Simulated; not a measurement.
All-electron atom: neutral roentgenium in [Rn] 5f14 6d10 7s1 (a chosen configuration; the ground configuration is not known).

All-electron calculation, non-relativistic Kohn-Sham, PBE, spin-polarised, spherical densities, point nucleus; open shells are filled with parallel spins first (spin-orbit coupling, left out, can overturn this in heavy ions); relativity is left out, which matters for an element this heavy. Program: a radial shooting solver on a logarithmic mesh with Libxc functionals.

Energy parts (Ry):
| part | energy |
|---|---|
| total | -80163.1456 |
| kinetic | 80149.8718 |
| electron-nucleus | -190066.4777 |
| Hartree | 30937.8582 |
| exchange-correlation | -1184.3980 |

Orbitals (lengths in bohr, moments of r in powers of bohr):
| orbital | occ. | eigenvalue (Ry) | <r> |
|---|---|---|---|
| 1s up | 1 | -10903.36 | 0.01361 |
| 1s down | 1 | -10903.36 | 0.01361 |
| 2s up | 1 | -1964.638 | 0.05656 |
| 2s down | 1 | -1964.638 | 0.05656 |
| 2p up | 3 | -1912.534 | 0.04759 |
| 2p down | 3 | -1912.534 | 0.04759 |
| 3s up | 1 | -527.2673 | 0.1388 |
| 3s down | 1 | -527.2672 | 0.1388 |
| 3p up | 3 | -500.6971 | 0.1311 |
| 3p down | 3 | -500.6969 | 0.1311 |
| 3d up | 5 | -451.0164 | 0.1127 |
| 3d down | 5 | -451.0163 | 0.1127 |
| 4s up | 1 | -147.4937 | 0.2868 |
| 4s down | 1 | -147.4934 | 0.2868 |
| 4p up | 3 | -134.4216 | 0.2837 |
| 4p down | 3 | -134.4214 | 0.2837 |
| 4d up | 5 | -109.8418 | 0.2749 |
| 4d down | 5 | -109.8416 | 0.2749 |
| 4f up | 7 | -75.20308 | 0.2534 |
| 4f down | 7 | -75.20294 | 0.2534 |
| 5s up | 1 | -35.32482 | 0.5619 |
| 5s down | 1 | -35.32445 | 0.5619 |
| 5p up | 3 | -29.62785 | 0.5754 |
| 5p down | 3 | -29.62744 | 0.5754 |
| 5d up | 5 | -19.28146 | 0.6080 |
| 5d down | 5 | -19.28095 | 0.6080 |
| 5f up | 7 | -6.09611 | 0.6984 |
| 5f down | 7 | -6.09546 | 0.6984 |
| 6s up | 1 | -5.25398 | 1.192 |
| 6s down | 1 | -5.25375 | 1.192 |
| 6p up | 3 | -3.41581 | 1.301 |
| 6p down | 3 | -3.41453 | 1.300 |
| 6d up | 5 | -0.63681 | 1.787 |
| 6d down | 5 | -0.62387 | 1.768 |
| 7s up | 1 | -0.29465 | 3.661 |
| 7s down | 0 | -0.24666 | 3.634 |

The highest occupied level is 7s up at -4.009 eV. Spin moment in Bohr magnetons: 1. The electron density at the nucleus is 9.933e+05 e/bohr^3. Summed over all electrons, <r^2> = 85.01 bohr^2, which gives a Langevin (diamagnetic) susceptibility term of -67.3 x 10^-6 cm^3/mol. The density falls to 0.001 e/bohr^3 at r = 4.55 bohr. The spin density at the nucleus is 15.70 e/bohr^3 (1s 0.03, 2s 0.01, 3s 0.01, 4s 0.00, 5s -0.01, 6s -0.04, 7s 15.70).

Cost: the calculation behind this took 0.18 s of wall time on one thread (processor not recorded).
